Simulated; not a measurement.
Reactions of `CS[SiH2][SeH]`.

Program: an electronic-structure code. Geometries: PBE0-D4/def2-TZVP. ΔE: electronic, gas phase. CCSD(T)/CBS is the MP2 limit (def2-TZVPP, def2-QZVPP) plus CCSD(T) − MP2 in def2-TZVPP, frozen cores. This one scheme is used for every species. def2 core potentials past Kr. For Br, Ge, I, Se, Te outer-core shells are correlated without core-valence functions, which leaves a few kJ/mol of doubt a bond. Scalar relativity is left out up to krypton. Each species was taken in one conformer, which may not be the lowest.

**Question.** Order these by ΔE at CCSD(T)/CBS, lowest first. (Best estimate.)
A. `CS[SiH2][SeH]` + H₂ → CH₄ + `S[SiH2][SeH]`
B. `CS[SiH2][SeH]` + `N=C([SiH3])BO` → `CS[SiH2]BO` + `N=C([SiH3])[SeH]`
C. `CS[SiH2][SeH]` + `N=C(N)Br` → `[SeH][SiH2]Br` + `CSC(=N)N`
D. `CS[SiH2][SeH]` + `COCI` → `CS[SiH2]I` + `COC[SeH]`
E. `CS[SiH2][SeH]` + `N[SiH2][SiH3]` → `N[SiH]([SiH3])[SeH]` + `CS[SiH3]`
F. `CS[SiH2][SeH]` + `[OH][GeH2][TeH]` → `[SeH][SiH2][TeH]` + `C[S][GeH2][OH]`
G. `CS[SiH2][SeH]` + `CO[SiH](N)Br` → `N[SiH]([SeH])Br` + `CO[SiH2]SC`

**Answer.** A (-76.5 kJ/mol), C (-64.5 kJ/mol), D (-17.9 kJ/mol), E (-3.7 kJ/mol), G (+7.6 kJ/mol), F (+18.4 kJ/mol), B (+120.1 kJ/mol).

Largest T1 diagnostic: 0.014, for `N=C([SiH3])BO`.

Wall times of runs on species here: PBE0-D4/def2-TZVP vibrational analysis (14 runs), 0.15 s to 3.9 min each. They ran on 2 to 4 threads of various AMD EPYC, Arm Neoverse and Intel Xeon processors (where recorded), plus one NVIDIA H100 GPU for one of the runs. Some shared hosts and GPUs; development build.
